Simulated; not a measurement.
Reaction (formal hydrolysis of a B–C bond): `C[SiH2]C(F)BF` + H₂O → `OBF` + `C[SiH2]CF`

Computed with an electronic-structure code on PBE0-D4/def2-TZVP structures; ΔE is electronic, products minus reactants. CCSD(T)/CBS is the MP2 limit (def2-TZVPP, def2-QZVPP) plus CCSD(T) − MP2 in def2-TZVPP, frozen cores. This one scheme is used for every species. DFT in def2-TZVPP. B3LYP here is the variant with VWN-RPA as its local correlation; programs differ in this. One conformer a species, not always the lowest.

`C[SiH2]C(F)BF`:

```xyz
13

C    -1.129    0.277   -1.453
Si   -0.429   -0.946   -0.229
C     1.150   -0.231    0.595
F     1.787   -1.268    1.284
B     0.818    0.966    1.525
F     0.356    2.082    0.971
H    -1.392    1.217   -0.964
H    -0.409    0.495   -2.245
H    -2.030   -0.130   -1.918
H    -0.020   -2.213   -0.887
H    -1.419   -1.259    0.836
H     1.802    0.085   -0.232
H     0.915    0.925    2.717
```

H₂O:

Z-matrix (Å, degrees):
```
O
H 1 0.960
H 1 0.960 2 105.1
```

`OBF`:

Cartesian coordinates in Å:
```
O -0.264 -0.881 -0.404
B -0.166 0.368 0.083
F 0.984 0.800 0.598
H 0.554 -1.384 -0.335
H -1.109 1.096 0.057
```

`C[SiH2]CF`:

Cartesian coordinates in Å:
```
C 0.286 0.273 1.532
Si -0.754 0.105 -0.008
C 0.335 -0.296 -1.507
F 1.070 -1.457 -1.269
H -0.338 0.457 2.409
H 0.994 1.099 1.438
H 0.854 -0.645 1.704
H -1.764 -0.976 0.152
H -1.466 1.376 -0.326
H 1.044 0.514 -1.712
H -0.261 -0.451 -2.412
```

Problem. Is it downhill or uphill in electronic energy at CCSD(T)/CBS, and by how much? (An estimate is asked.)

Solution. The program gave: Downhill: ΔE = -137.2 kJ/mol.

Problem. What do these levels give: PBE-D4, PBE0-D4, B3LYP-D4, ωB97M-V, B2PLYP, PBE, PBE0, MP2/def2-TZVPP, SCS-MP2/def2-TZVPP, CCSD/def2-TZVPP, CCSD(T)/def2-TZVPP, HF/def2-QZVPP? (An estimate is asked.)

Solution. Computed: PBE-D4 -134.6, PBE0-D4 -136.8, B3LYP-D4 -142.1, ωB97M-V -140.0, B2PLYP -147.4, PBE -139.1, PBE0 -140.9, MP2/def2-TZVPP -142.2, SCS-MP2/def2-TZVPP -145.2, CCSD/def2-TZVPP -143.3, CCSD(T)/def2-TZVPP -141.3, HF/def2-QZVPP -158.6 kJ/mol.

Largest T1 diagnostic among the species: 0.013.

In def2-TZVPP, CCSD(T) changes the Hartree–Fock value by +17.2 kJ/mol (the triples alone add +1.9 kJ/mol) and MP2 changes it by +16.4 kJ/mol. The D4 term adds +7.0 kJ/mol with B3LYP and +4.0 kJ/mol with PBE0; it sums over pairs of atoms, weighted by their polarisabilities, and B3LYP, whose exchange is more repulsive, gets the larger term.

Wall times of runs on species here (3 to 13 atoms): PBE0-D4/def2-TZVPP single point (4 runs), 0.2 to 6.5 s each on 2 threads, plus one NVIDIA H100 GPU for one of the runs; B97M-V/def2-TZVPP single point (3 runs), 0.55 to 13 s each on 2 threads; PBE0-D4/def2-TZVP relaxation (4 runs), 0.8 to 38 s each on 2 threads, plus one NVIDIA H100 GPU for one of the runs; CCSD(T)/def2-QZVPP single point (2 runs), 1.4 to 80 s each on 2 threads. They ran on AMD EPYC 7R13 or Arm Neoverse V1 (where recorded). Some hosts and some GPUs were shared, and the program was a development build.
